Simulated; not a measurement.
Consider the isomerisation: `C1[O][GeH2][SiH2]1` → `[CH3][GeH]1[O][SiH2]1`.

Isolated molecules relaxed with PBE0-D4/def2-TZVP; ΔE leaves out vibrations. CCSD(T)/CBS adds triple-zeta CCSD(T) − MP2 to the extrapolated MP2 energy (def2 sets, frozen cores). DFT in def2-TZVPP. For Ge outer-core shells are correlated without core-valence functions, which leaves a few kJ/mol of doubt a bond. Scalar relativity is left out up to krypton.

`C1[O][GeH2][SiH2]1`:

Cartesian coordinates in Å:
```
C -1.136 -0.567 0.042
O -0.338 -0.864 -1.111
Ge 1.206 0.079 -0.909
Si -0.017 0.625 1.046
H -2.084 -0.110 -0.261
H -1.374 -1.490 0.584
H 1.381 1.069 -2.079
H 2.414 -0.880 -0.891
H 0.468 0.124 2.360
H -0.520 2.015 1.219
```

`[CH3][GeH]1[O][SiH2]1`:

```xyz
10

C    -1.243   -1.222   -0.411
Ge    0.528   -0.434   -0.259
O     0.412    1.415   -0.650
Si    1.009    1.449    0.890
H    -1.937   -0.717    0.260
H    -1.206   -2.282   -0.157
H    -1.593   -1.117   -1.439
H     1.529   -1.068   -1.243
H     2.387    1.974    1.069
H     0.114    2.001    1.941
```

CCSD(T)/CBS gives -114.5 kJ/mol.

Task: Another level gave -104.1 kJ/mol. Which?
A. r2SCAN/def2-TZVPP
B. CAM-B3LYP-D4/def2-TZVPP
C. MP2/def2-TZVPP
D. r2SCAN0-D4/def2-TZVPP

Result: B. CAM-B3LYP-D4 -104.1, MP2/def2-TZVPP -121.4, r2SCAN0-D4 -110.5, r2SCAN -114.9 kJ/mol.

Largest T1 diagnostic among the species: 0.014.

Leaving LDA and LC-ωPBE aside and taking each functional with its dispersion term where it has one, the values, not all of them listed here, spread over 15.1 kJ/mol, from r2SCAN-D4 to ωB97X-V. LDA lies +8.1 kJ/mol from PBE without D4. In def2-TZVPP, CCSD(T) changes the Hartree–Fock value by −10.4 kJ/mol (the triples alone add −1.9 kJ/mol) and MP2 changes it by −21.1 kJ/mol.

CCSD(T)/CBS has its own doubt, a few kJ/mol and more with outer-core shells, so smaller differences from it don't rank the levels.

Wall-clock times of runs on species here (10 atoms): LC-wPBE/def2-TZVPP single point (2 runs), 1.4 to 1.7 s each; CAM-B3LYP-D4/def2-TZVPP single point (2 runs), 2.1 to 2.2 s each; r2SCAN0-D4/def2-TZVPP single point (2 runs), 2.4 to 3 s each; B3LYP-D4/def2-TZVPP single point (2 runs), 2.5 to 3.8 s each; PBE0-D4/def2-TZVP relaxation (2 runs), 12 to 23 s each; PBE0-D4/def2-TZVP vibrational analysis (2 runs), 73 to 94 s each. They ran on 4 threads of Intel Xeon 6975P-C or virtual AMD Turin. The hosts were shared, and the program was a development build.
